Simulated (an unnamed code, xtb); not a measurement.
# Relative energy of two isomers of C2H9BrSi2

We compare I, `C[Si](C)([SiH3])Br`, a singlet, with II, `[SiH3]C[SiH2]CBr`, a singlet. Both are isolated molecules in the gas phase, relaxed with r2SCAN-D4/def2-SVP, each in the lowest conformer that the search found.

Quicker runs give these differences E(II) − E(I): GFN2-xTB +25.6 kcal/mol; HF/STO-3G +40.8 kcal/mol (at GFN2-xTB geometries); r2SCAN-D4/def2-SVP//GFN2-xTB +39.4 kcal/mol.

**Question.** Estimate E(II) − E(I) at the level CCSD(T)/def2-SVP + ΔMP2/def2-TZVPP.

**Answer.** Calculated at CCSD(T)/def2-SVP + ΔMP2/def2-TZVPP: E(II) − E(I) = +37.3 kcal/mol, so structure I lies lower.

The same difference at several levels:

```json
{"level": "GFN2-xTB", "geometry": "GFN2-xTB", "E(II) − E(I) (kcal/mol)": "+25.6", "departure from the last row (kcal/mol)": "−11.7", "job, with rough time for the two": "optimisation"}
{"level": "HF/STO-3G", "geometry": "GFN2-xTB", "E(II) − E(I) (kcal/mol)": "+40.8", "departure from the last row (kcal/mol)": "+3.5", "job, with rough time for the two": "single point, 1.4 s"}
{"level": "r2SCAN-D4/def2-SVP//GFN2-xTB", "geometry": "GFN2-xTB", "E(II) − E(I) (kcal/mol)": "+39.4", "departure from the last row (kcal/mol)": "+2.1", "job, with rough time for the two": "single point, 7.8 s"}
{"level": "r2SCAN-D4/def2-SVP", "geometry": "r2SCAN-D4/def2-SVP", "E(II) − E(I) (kcal/mol)": "+40.4", "departure from the last row (kcal/mol)": "+3.1", "job, with rough time for the two": "optimisation, 41 s"}
{"level": "HF/def2-SVP", "geometry": "r2SCAN-D4/def2-SVP", "E(II) − E(I) (kcal/mol)": "+38.8", "departure from the last row (kcal/mol)": "+1.5", "job, with rough time for the two": "part of the CCSD(T) run"}
{"level": "MP2/def2-SVP", "geometry": "r2SCAN-D4/def2-SVP", "E(II) − E(I) (kcal/mol)": "+38.8", "departure from the last row (kcal/mol)": "+1.5", "job, with rough time for the two": "part of the CCSD(T) run"}
{"level": "CCSD(T)/def2-SVP", "geometry": "r2SCAN-D4/def2-SVP", "E(II) − E(I) (kcal/mol)": "+38.0", "departure from the last row (kcal/mol)": "+0.7", "job, with rough time for the two": "single point"}
{"level": "CCSD(T)/def2-SVP + ΔMP2/def2-TZVPP", "geometry": "r2SCAN-D4/def2-SVP", "E(II) − E(I) (kcal/mol)": "+37.3", "departure from the last row (kcal/mol)": "", "job, with rough time for the two": "single point, 89 s"}
```

As drawn, II has 1 C–Si, 1 C–Br, 2 Si–H in place of 1 Si–Si, 1 Br–Si, 2 C–H.

None of the levels shown reverses the order. The largest departure from CCSD(T)/def2-SVP + ΔMP2/def2-TZVPP is that of GFN2-xTB, 11.7 kcal/mol. The last row adds to CCSD(T) the change of the MP2 difference between the two basis sets, here −0.7 kcal/mol.

With thermal terms from frequencies at re-optimised GFN2-xTB minima (ideal gas, soft modes damped towards free rotors, one conformer each, 298.15 K, 1 atm): on the last row, ΔE + ΔZPE = +34.6, ΔH = +33.8, ΔG = +35.5 kcal/mol.

The correlated steps freeze 21 core orbitals; the filled d shell of Br is correlated, in a basis made for valence electrons. Run with the unnamed code, xtb 6.7.1; the last row on 2 threads of Intel(R) Xeon(R) Platinum 8259CL CPU @ 2.50GHz (Skylake/Cascade Lake) on a shared host.

Wall-clock times with 14 atoms in the input: unnamed code (10 runs), 0.5 to 29 s each. They ran on 2 threads of Intel Xeon Platinum 8259CL (Skylake/Cascade Lake). The machines were shared with other jobs. The unnamed code was a development build.
